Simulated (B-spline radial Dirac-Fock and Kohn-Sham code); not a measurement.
Z = 115 (moscovium), transition energy 698 keV. The computed values come from a radial B-spline solver: a Dirac-Hartree-Slater potential of the neutral atom with a Latter tail (no hole, which puts coefficients of high multipoles low close above an edge), finite nucleus with surface currents. Subshells that would emit electrons below 1 keV are left out.

Problem. A pure transition shows α(K) = 0.0121, L1/L2 = 2.72 and L1/L3 = 12.7. What is its multipolarity?
A. M3
B. M1
C. E1
D. E4
E. E2
F. M2
G. M4
H. E3

Solution. C. For comparison, α(K), L1/L2, L1/L3 are E2 0.0472, 0.655, 7.54; E3 0.102, 0.444, 8.06; E4 0.182, 0.359, 7.06; M1 0.608, 3.93, 728; M2 0.980, 3.81, 45.8; M3 1.30, 3.02, 8.90; M4 1.77, 2.49, 3.61.
